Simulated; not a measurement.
Steps of a relaxation of CH6AlCl2P, SMILES `[CH3][Al-]([PH3+])([Cl])[Cl]` with RKS PBE-D4/def2-SVP.

```sh
$ dft run in.yaml --threads 4 --pin off --events-out ev --progress --plain --max-ram 10444MiB
```

```yaml
crystal:
  periodic: [false, false, false]
  atoms:
    - {symbol: C, position_ang: [-1.456100, 0.450900, 0.802600]}
    - {symbol: Al, position_ang: [-0.192000, 0.364600, -0.696800]}
    - {symbol: P, position_ang: [1.568200, -0.878700, -0.028200]}
    - {symbol: Cl, position_ang: [-1.065600, -0.588600, -2.444300]}
    - {symbol: Cl, position_ang: [0.497000, 2.387100, -1.269600]}
    - {symbol: H, position_ang: [-1.845400, -0.506500, 1.068300]}
    - {symbol: H, position_ang: [-2.347300, 1.103700, 0.466500]}
    - {symbol: H, position_ang: [-0.986200, 0.996100, 1.659800]}
    - {symbol: H, position_ang: [1.402500, -1.277900, 1.357700]}
    - {symbol: H, position_ang: [2.772900, -0.099700, -0.069800]}
    - {symbol: H, position_ang: [1.717500, -2.008000, -0.825600]}
basis:
  gaussian: {orbitals: def2-SVP}
hamiltonian: {xc: pbe, dispersion: d4}
relax: {f_tol: 0.03, max_steps: 200}
```

Positions (Å) and forces (eV/Å) along the path, 12 of 19 steps:

```xyz
11
step=1 energy=-42035.8702 eV
C    -1.456    0.451    0.803    0.002    2.152   -0.662
Al   -0.192    0.365   -0.697   -2.493    2.189   -1.192
P     1.568   -0.879   -0.028    0.782    0.347    1.070
Cl   -1.066   -0.589   -2.444    0.376   -0.205    0.183
Cl    0.497    2.387   -1.270    0.191   -0.714    0.274
H    -1.845   -0.506    1.068   -0.528   -1.278    0.674
H    -2.347    1.104    0.467    0.976   -0.706    0.276
H    -0.986    0.996    1.660   -0.259   -0.346    0.010
H     1.403   -1.278    1.358    0.373   -0.126   -0.594
H     2.773   -0.100   -0.070    0.069   -0.534    0.081
H     1.718   -2.008   -0.826    0.512   -0.779   -0.120
11
step=2 energy=-42036.4587 eV
C    -1.491    0.476    0.824    0.001    0.706   -0.403
Al   -0.339    0.473   -0.766   -0.904    0.847   -0.519
P     1.533   -0.824   -0.073    0.793   -0.268    0.403
Cl   -1.046   -0.645   -2.489    0.208    0.093    0.270
Cl    0.567    2.397   -1.265   -0.070   -0.493    0.125
H    -1.876   -0.510    1.112   -0.115   -0.331    0.175
H    -2.366    1.104    0.506    0.152   -0.203    0.217
H    -1.027    0.992    1.695   -0.069   -0.139   -0.043
H     1.465   -1.293    1.287    0.061    0.027   -0.245
H     2.823   -0.188   -0.051   -0.155   -0.195   -0.013
H     1.822   -2.039   -0.760    0.097   -0.043    0.033
11
step=3 energy=-42036.5864 eV
C    -1.560    0.522    0.814   -0.005    0.062   -0.092
Al   -0.416    0.522   -0.777   -0.267    0.202   -0.152
P     1.586   -0.831   -0.095    0.219   -0.182    0.104
Cl   -1.024   -0.648   -2.473    0.042   -0.001    0.045
Cl    0.592    2.358   -1.260    0.023   -0.060    0.015
H    -1.915   -0.487    1.107    0.007   -0.009    0.006
H    -2.462    1.133    0.577    0.058   -0.066    0.039
H    -1.070    0.999    1.687    0.006   -0.017    0.022
H     1.529   -1.314    1.251    0.064   -0.016   -0.001
H     2.892   -0.246   -0.064   -0.084    0.002    0.001
H     1.913   -2.065   -0.746   -0.062    0.085    0.013
11
step=5 energy=-42036.6056 eV
C    -1.567    0.533    0.801   -0.031    0.017   -0.007
Al   -0.458    0.565   -0.808    0.013   -0.016    0.036
P     1.572   -0.838   -0.054   -0.025    0.001    0.010
Cl   -1.011   -0.641   -2.491   -0.002   -0.010   -0.010
Cl    0.618    2.354   -1.293    0.008    0.005   -0.001
H    -1.878   -0.496    1.080    0.008    0.005   -0.014
H    -2.496    1.118    0.630    0.014   -0.012    0.006
H    -1.051    0.989    1.672    0.003    0.001   -0.008
H     1.584   -1.347    1.284    0.015   -0.007   -0.004
H     2.870   -0.242   -0.060    0.005    0.008   -0.007
H     1.883   -2.052   -0.740   -0.007    0.008   -0.002
11
step=6 energy=-42036.6070 eV
C    -1.585    0.541    0.801    0.005    0.000   -0.011
Al   -0.452    0.558   -0.791   -0.019   -0.002    0.033
P     1.574   -0.842   -0.043    0.018   -0.011    0.002
Cl   -0.996   -0.653   -2.474    0.006   -0.007   -0.011
Cl    0.635    2.342   -1.274    0.013    0.006   -0.007
H    -1.901   -0.486    1.079    0.001    0.000    0.000
H    -2.509    1.127    0.610   -0.013    0.005    0.004
H    -1.081    1.003    1.676    0.000   -0.001    0.001
H     1.643   -1.370    1.287   -0.001    0.007   -0.014
H     2.866   -0.235   -0.093   -0.001    0.006    0.002
H     1.872   -2.042   -0.759   -0.009   -0.003    0.002
11
step=7 energy=-42036.6077 eV
C    -1.595    0.539    0.800   -0.007    0.002    0.004
Al   -0.451    0.561   -0.783    0.009   -0.005    0.002
P     1.577   -0.844   -0.044   -0.006    0.003    0.003
Cl   -0.975   -0.643   -2.478   -0.001   -0.001   -0.004
Cl    0.644    2.344   -1.253    0.002    0.005    0.001
H    -1.908   -0.489    1.077    0.002   -0.002   -0.003
H    -2.520    1.122    0.606   -0.004    0.001   -0.001
H    -1.096    1.001    1.678    0.001   -0.001    0.001
H     1.674   -1.340    1.295    0.004    0.003    0.000
H     2.871   -0.246   -0.139    0.001   -0.002   -0.005
H     1.844   -2.063   -0.739   -0.001   -0.003    0.002
11
step=8 energy=-42036.6079 eV
C    -1.601    0.541    0.800    0.001    0.000    0.002
Al   -0.449    0.561   -0.777    0.000    0.001   -0.002
P     1.579   -0.845   -0.042    0.007    0.000    0.005
Cl   -0.970   -0.643   -2.475    0.002    0.001   -0.002
Cl    0.650    2.343   -1.245    0.000    0.001    0.003
H    -1.916   -0.488    1.073    0.000   -0.002    0.000
H    -2.525    1.124    0.602   -0.002    0.001   -0.001
H    -1.106    1.001    1.680   -0.001   -0.001    0.001
H     1.694   -1.337    1.298    0.001    0.007   -0.006
H     2.872   -0.248   -0.157   -0.006   -0.005   -0.004
H     1.836   -2.066   -0.736   -0.002   -0.003    0.004
11
step=10 energy=-42036.6106 eV
C    -1.626    0.534    0.795    0.020   -0.016   -0.009
Al   -0.437    0.572   -0.756   -0.025    0.013    0.001
P     1.583   -0.847   -0.037    0.176   -0.035    0.054
Cl   -0.928   -0.614   -2.478    0.013    0.015    0.005
Cl    0.676    2.357   -1.185   -0.011   -0.015    0.013
H    -1.950   -0.500    1.038   -0.001    0.015    0.004
H    -2.544    1.123    0.584    0.015   -0.005    0.005
H    -1.150    0.974    1.697   -0.012   -0.004   -0.018
H     1.802   -1.247    1.327   -0.020    0.048   -0.126
H     2.878   -0.287   -0.302   -0.141   -0.069    0.021
H     1.761   -2.122   -0.663   -0.013    0.053    0.049
11
step=12 energy=-42036.6249 eV
C    -1.641    0.501    0.782    0.002   -0.016   -0.016
Al   -0.430    0.599   -0.749    0.018   -0.015    0.025
P     1.573   -0.841   -0.042    0.331   -0.111    0.089
Cl   -0.858   -0.532   -2.523    0.004    0.021   -0.002
Cl    0.698    2.396   -1.075   -0.012   -0.005    0.010
H    -1.966   -0.540    0.990    0.003    0.015   -0.001
H    -2.558    1.095    0.579   -0.001   -0.001    0.006
H    -1.179    0.916    1.702   -0.006   -0.005   -0.019
H     1.927   -1.031    1.344   -0.054    0.050   -0.226
H     2.861   -0.407   -0.523   -0.255   -0.080    0.067
H     1.639   -2.213   -0.464   -0.030    0.146    0.068
11
step=15 energy=-42036.6560 eV rejected
C    -1.689    0.440    0.747   -0.066    0.012    0.046
Al   -0.390    0.636   -0.695    0.061   -0.001   -0.010
P     1.576   -0.837   -0.030    0.351   -0.066    0.014
Cl   -0.719   -0.342   -2.581    0.015    0.006    0.048
Cl    0.781    2.436   -0.817   -0.017   -0.043    0.009
H    -2.017   -0.611    0.884    0.020    0.005   -0.016
H    -2.600    1.035    0.522    0.000    0.004   -0.004
H    -1.293    0.812    1.716    0.008   -0.012   -0.029
H     2.295   -0.621    1.210   -0.167   -0.083   -0.333
H     2.681   -0.734   -0.958   -0.279   -0.072    0.273
H     1.442   -2.272    0.024    0.072    0.250    0.002
11
step=18 energy=-42036.6671 eV
C    -1.705    0.446    0.749    0.000   -0.005    0.016
Al   -0.386    0.633   -0.679    0.015   -0.002   -0.004
P     1.584   -0.831   -0.040    0.078   -0.024    0.019
Cl   -0.700   -0.363   -2.556   -0.005   -0.002   -0.006
Cl    0.791    2.427   -0.804   -0.005   -0.004    0.006
H    -2.042   -0.605    0.869    0.007    0.010   -0.004
H    -2.607    1.054    0.521    0.008    0.001   -0.003
H    -1.309    0.802    1.723   -0.008   -0.006   -0.013
H     2.310   -0.617    1.177   -0.029   -0.021   -0.070
H     2.672   -0.745   -0.965   -0.075   -0.007    0.055
H     1.458   -2.257    0.025    0.014    0.060    0.004
11
step=19 energy=-42036.6680 eV
C    -1.708    0.445    0.746    0.005   -0.001   -0.004
Al   -0.384    0.633   -0.675    0.007    0.002   -0.003
P     1.584   -0.830   -0.036    0.002   -0.001    0.000
Cl   -0.694   -0.360   -2.555    0.001    0.001    0.000
Cl    0.794    2.427   -0.791   -0.001   -0.002    0.000
H    -2.047   -0.606    0.859   -0.004   -0.006    0.002
H    -2.606    1.056    0.517   -0.006    0.004   -0.002
H    -1.314    0.793    1.723   -0.001    0.001    0.008
H     2.331   -0.606    1.163    0.001    0.001   -0.002
H     2.652   -0.757   -0.979   -0.005    0.000    0.000
H     1.458   -2.252    0.048    0.001    0.001    0.002
```

Run time 26 s (4 threads of an Arm Neoverse V2 on a shared host); peak host memory 0.18 GiB.
